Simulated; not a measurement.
Reactions of `[GeH3][SiH2][GeH2][SiH2][GeH2][GeH3]`.

Program: an electronic-structure code. Geometries: PBE0-D4/def2-TZVP. ΔE: electronic, gas phase. CBS: MP2 limit from def2 TZ/QZ plus the TZ coupled-cluster correction, frozen cores. This one scheme is used for every species. DFT in def2-TZVPP. B3LYP here is the variant with VWN-RPA as its local correlation; programs differ in this. For Ge outer-core shells are correlated without core-valence functions, which leaves a few kJ/mol of doubt a bond. Scalar relativity is left out up to krypton. Each species was taken in one conformer, which may not be the lowest.

```
                                                                                                         reaction  CCSD(T)/CBS(def2) (kJ/mol)
     `[GeH3][SiH2][GeH2][SiH2][GeH2][GeH3]` + digermane → `[GeH3][GeH2][SiH2][GeH2][GeH3]` + `[GeH3][SiH2][GeH3]`                           3
                      `[GeH3][SiH2][GeH2][SiH2][GeH2][GeH3]` + H₂S → `S[SiH2][GeH3]` + `[GeH3][SiH2][GeH2][GeH3]`                           ?
                    `[GeH3][SiH2][GeH2][SiH2][GeH2][GeH3]` + H–F → `[F][GeH3]` + `[GeH3][SiH2][GeH2][SiH2][GeH3]`                          -5
               `[GeH3][SiH2][GeH2][SiH2][GeH2][GeH3]` + ethylene → `C=C[SiH2][GeH3]` + `[GeH3][SiH2][GeH2][GeH3]`                          37
        `[GeH3][SiH2][GeH2][SiH2][GeH2][GeH3]` + `BC(=C)O` → `BC(=C)[O][GeH3]` + `[SiH3][GeH2][SiH2][GeH2][GeH3]`                           ?
`[GeH3][SiH2][GeH2][SiH2][GeH2][GeH3]` + `[SiH3][GeH3]` → `[SiH3][GeH2][SiH2][GeH2][GeH3]` + `[GeH3][SiH2][GeH3]`                           4
                     `[GeH3][SiH2][GeH2][SiH2][GeH2][GeH3]` + GeH₄ → `[GeH3][SiH2][GeH2][SiH2][GeH3]` + digermane                           ?
                `[GeH3][SiH2][GeH2][SiH2][GeH2][GeH3]` + GeH₄ → `[GeH3][GeH2][SiH2][GeH2][GeH3]` + `[SiH3][GeH3]`                          -6
                            `[GeH3][SiH2][GeH2][SiH2][GeH2][GeH3]` + H₂ → `[SiH3][GeH2][SiH2][GeH2][GeH3]` + GeH₄                           8
                  `[GeH3][SiH2][GeH2][SiH2][GeH2][GeH3]` + NH₃ → `[NH2][GeH3]` + `[GeH3][SiH2][GeH2][SiH2][GeH3]`                          48
```

**Question.** Fill in the missing values. (Estimate.)

**Answer.** The program gave: `[GeH3][SiH2][GeH2][SiH2][GeH2][GeH3]` + H₂S → `S[SiH2][GeH3]` + `[GeH3][SiH2][GeH2][GeH3]`: -18.4 kJ/mol; `[GeH3][SiH2][GeH2][SiH2][GeH2][GeH3]` + `BC(=C)O` → `BC(=C)[O][GeH3]` + `[SiH3][GeH2][SiH2][GeH2][GeH3]`: +9.7 kJ/mol; `[GeH3][SiH2][GeH2][SiH2][GeH2][GeH3]` + GeH₄ → `[GeH3][SiH2][GeH2][SiH2][GeH3]` + digermane: +10.0 kJ/mol.

Largest T1 diagnostic: 0.013, for `BC(=C)[O][GeH3]`.

Wall times of runs on species here (2 to 20 atoms): PBE0-D4/def2-TZVPP single point (20 runs), 0.05 to 15 s each on 2 to 6 threads, plus one NVIDIA H100 GPU for 5 of the runs; PBE0-D4/def2-TZVP relaxation (20 runs), 0.15 to 92 s each on 2 to 6 threads, plus one NVIDIA H100 GPU for 5 of the runs; CCSD(T)/def2-TZVPP single point (20 runs), 0.1 s to 3.6 min each on 2 to 6 threads, plus one NVIDIA H100 GPU for 6 of the runs; PBE0-D4/def2-TZVP vibrational analysis (14 runs), 0.15 s to 6.5 min each on 2 to 4 threads, plus one NVIDIA H100 GPU for one of the runs. They ran on various AMD EPYC, Arm Neoverse and Intel Xeon processors (where recorded). Some hosts and some GPUs were shared with other jobs. The program was a development build.
